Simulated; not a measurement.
Reaction (formal exchange of groups at the Si–O bond): `F[SiH2]O[SiH3]` + `C=CC` → `C=C(C)[SiH2]F` + `O[SiH3]`

Program: an electronic-structure code. Geometries: PBE0-D4/def2-TZVP. ΔE: electronic, gas phase. CCSD(T)/CBS is the MP2 limit (def2-TZVPP, def2-QZVPP) plus CCSD(T) − MP2 in def2-TZVPP, frozen cores. Functionals use def2-TZVPP. One conformer a species, not always the lowest.

| species | ωB97M-V energy (Eh) |
| --- | --- |
| `F[SiH2]O[SiH3]` | -757.21001 |
| `C=CC` | -117.87777 |
| `C=C(C)[SiH2]F` | -507.89727 |
| `O[SiH3]` | -367.14241 |

Q: Work out ΔE.

A: ΔE = (-507.89727) + (-367.14241) − (-757.21001) − (-117.87777) = 0.04810 Eh = +126.3 kJ/mol. CCSD(T)/CBS gives +128.5 kJ/mol.

Largest T1 diagnostic among the species: 0.011.

The D4 term adds −3.8 kJ/mol with B3LYP and −2.0 kJ/mol with PBE0; it sums over pairs of atoms, weighted by their polarisabilities, and B3LYP, whose exchange is more repulsive, gets the larger term. In def2-TZVPP, CCSD(T) changes the Hartree–Fock value by −23.9 kJ/mol (the triples alone add −4.0 kJ/mol) and MP2 changes it by −24.2 kJ/mol. From PBE to PBE0 (25 % exact exchange), in def2-TZVPP and without D4, ΔE moves by +6.4 kJ/mol.

B3LYP here is the variant with VWN-RPA as its local correlation; programs differ in this.

Wall times of runs on species here (6 to 12 atoms): PBE0-D4/def2-TZVPP single point (4 runs), 1 to 3.8 s each; CCSD(T)/def2-TZVPP single point (4 runs), 5.5 s to 2.1 min each. They ran on 2 to 4 threads of Arm Neoverse V2 (where recorded). Some hosts were shared, so the times are rough. The program was a development build.
